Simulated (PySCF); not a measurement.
C$_{2}$H$_{2}$Cl (SMILES C=[C]Cl), doublet, geometry from GFN2-xTB. Base run: DF-M062X/def2-TZVPD in PySCF.

The PySCF input:
```python
from pyscf import gto, scf, dft
import numpy

mol = gto.Mole()
mol.atom = '''
    C     0.10210539    0.67520826    0.00485216
    C     1.34731481    1.04507097    0.01187153
    Cl   -0.73486159   -0.75123729   -0.00767688
    H     2.19266263    0.35806744    0.01041576
    H     1.60346329    2.09129104    0.01974902
'''
mol.basis = 'def2-tzvpd'
mol.spin = 1
mol.verbose = 4
mol.build()
print('smallest overlap eigenvalue', numpy.linalg.eigvalsh(mol.intor('int1e_ovlp'))[0])

mf = dft.UKS(mol)
mf.xc = 'm062x'
mf = mf.density_fit(auxbasis='def2-universal-jkfit')
mf.kernel()
```

Variants of this job, named by their change (in each `scf.addons.remove_linear_dep_` call, `lindep` was set to the same value as `threshold`):

```json
[
 {"change": "base", "ΔE vs base (µEh)": "0.0", "basis functions": "138", "orbitals kept": "138", "dipole (D)": "0.90", "SCF cycles": "13", "outcome": "converged"},
 {"change": "remove_linear_dep_ threshold = 1e-6", "ΔE vs base (µEh)": "0.0", "basis functions": "138", "orbitals kept": "138", "dipole (D)": "0.90", "SCF cycles": "13", "outcome": "converged"},
 {"change": "remove_linear_dep_ threshold = 1e-5", "ΔE vs base (µEh)": "0.0", "basis functions": "138", "orbitals kept": "138", "dipole (D)": "0.90", "SCF cycles": "13", "outcome": "converged"},
 {"change": "remove_linear_dep_ threshold = 1e-2", "ΔE vs base (µEh)": "-", "basis functions": "138", "orbitals kept": "-", "dipole (D)": "-", "SCF cycles": "50", "outcome": "not converged"},
 {"change": "remove_linear_dep_ threshold = 1e-4", "ΔE vs base (µEh)": "21.3", "basis functions": "138", "orbitals kept": "136", "dipole (D)": "0.90", "SCF cycles": "16", "outcome": "converged"},
 {"change": "cart = on", "ΔE vs base (µEh)": "-2093", "basis functions": "156", "orbitals kept": "156", "dipole (D)": "0.90", "SCF cycles": "13", "outcome": "converged"},
 {"change": "remove_linear_dep_ threshold = 1e-3", "ΔE vs base (µEh)": "-", "basis functions": "138", "orbitals kept": "-", "dipole (D)": "-", "SCF cycles": "50", "outcome": "not converged"},
 {"change": "remove_linear_dep_ threshold = 1e-8", "ΔE vs base (µEh)": "0.0", "basis functions": "138", "orbitals kept": "138", "dipole (D)": "0.90", "SCF cycles": "13", "outcome": "converged"}
]
```

Open shells are given as the SCF converged; they aren't shown to be the lowest states, and a large step between rows can be another state.
